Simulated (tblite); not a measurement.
C8H8F (doublet state).
Numbering: `[CH:1]#[C:2][C:3](=[CH2:4])[CH:5][C@H:6]([F:7])[CH:8]=[CH2:9]` (hydrogens: H10 on C1; H11, H12 on C4; H13 on C5; H14 on C6; H15 on C8; H16, H17 on C9)

Structure optimised with GFN2-xTB, isolated species. This method treats the open shell by occupation alone, without spin polarisation.

Question: List the bond lengths, angles and torsions at this level.

Answer: 
```tsv
bond	length (pm)
C1≡C2	119.9
C2–C3	142.6
C3=C4	137.6
C3–C5	138.9
C5–C6	148.7
C6–F7	138.0
C6–C8	151.1
C8=C9	131.9
C1–H10	104.9
C4–H11	107.4
C4–H12	107.5
C5–H13	107.8
C6–H14	110.1
C8–H15	108.0
C9–H16	107.6
C9–H17	107.7
```

A selection of angles:
```tsv
angle	degrees
C2–C1–H10	179.8
C1–C2–C3	179.5
C2–C3–C4	118.3
C2–C3–C5	118.7
C4–C3–C5	123.0
C3–C4–H11	121.2
C3–C4–H12	120.7
H11–C4–H12	118.2
C3–C5–C6	123.6
C3–C5–H13	120.0
C6–C5–H13	116.4
C5–C6–F7	109.8
C5–C6–C8	108.7
C5–C6–H14	111.6
F7–C6–C8	110.6
F7–C6–H14	106.5
C8–C6–H14	109.6
C6–C8–C9	124.2
C6–C8–H15	113.1
C9–C8–H15	122.7
C8–C9–H16	121.6
C8–C9–H17	121.5
H16–C9–H17	116.8
```

Dihedral angles: C2–C3–C5–C6 3° (synperiplanar); C3–C5–C6–F7 -158° (antiperiplanar); C5–C6–C8–C9 108° (anticlinal).

Of the pairs four or more bonds apart, C2···H14 is among the closest relative to their van der Waals radii: 2.65 Å, 91 % of the sum of Bondi's values. C8 (carbon bonded to 2 C and H) is planar (angles 124.2°, 122.7° and 113.1°, sum 360.0°, 0.01 Å off the plane of its three neighbours). C5 (carbon bonded to 2 C and H) is planar (angles 123.6°, 120.0° and 116.4°, sum 359.9°, 0.02 Å off the plane of its three neighbours). C4 (carbon bonded to C and 2 H) is planar (angles 121.2°, 120.7° and 118.2°, sum 360.0°, 0.00 Å off the plane of its three neighbours). C9 (carbon bonded to C and 2 H) is planar (angles 121.6°, 121.5° and 116.8°, sum 360.0°, 0.01 Å off the plane of its three neighbours). C3 (carbon bonded to 3 C) is planar (angles 123.0°, 118.7° and 118.3°, sum 360.0°, 0.00 Å off the plane of its three neighbours). The C–C distances run from 1.199 Å (C1≡C2, drawn triple) to 1.511 Å (C6–C8, drawn single), a spread of 0.312 Å.

Point group: C1 (no symmetry element, even within 0.4 Å). Its GFN2-xTB frequencies are all real (lowest 41 cm⁻¹). 3 starts were optimised and ended at 0.00, 0.02 and 2.87 kcal/mol (GFN2-xTB); the lowest of these is shown.

One conformer stands for the species.

The numbers are calculated, not measured.

Wall-clock times with 17 atoms in the input: GFN2-xTB harmonic vibrations run, 0.59 s; GFN2-xTB geometry optimisation, 1.3 s. They ran on one thread of Arm Neoverse V1. This isn't a like-for-like benchmark. The hosts were shared with other jobs, which can slow a run.
